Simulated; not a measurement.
Charge is removed step by step from the 7s down level of Db, starting from [Rn] 5f14 6d3 7s(up 1, down 1). Calculated with a radial shooting solver on a logarithmic mesh with Libxc functionals: scalar-relativistic Kohn-Sham, r2SCAN, spin-polarised, spherical densities, finite nucleus; open shells are filled with parallel spins first (spin-orbit coupling, left out, can overturn this in heavy ions); meta-GGA in the generalised Kohn-Sham scheme; Fermi nuclear charge, rms radius 5.96 fm (estimated from 0.836 A^(1/3) + 0.57 fm).

| removed (e) | E - E(0) (eV) | eigenvalue (eV) |
|---|---|---|
| 0 | 0.000 | -5.506 |
| 0.1 | 0.575 | -6.006 |
| 0.2 | 1.200 | -6.504 |
| 0.3 | 1.875 | -6.996 |
| 0.4 | 2.598 | -7.482 |
| 0.5 | 3.370 | -7.957 |
| 0.6 | 4.188 | -8.419 |
| 0.7 | 5.051 | -8.860 |
| 0.8 | 5.958 | -9.272 |
| 0.9 | 6.902 | -9.630 |

The mean slope of the eigenvalue, de/dn, is 4.58 eV per electron.

Cost: 10 timed runs behind this took 0.25 to 0.33 s of wall time each (median 0.27 s), on one thread (processor not recorded).
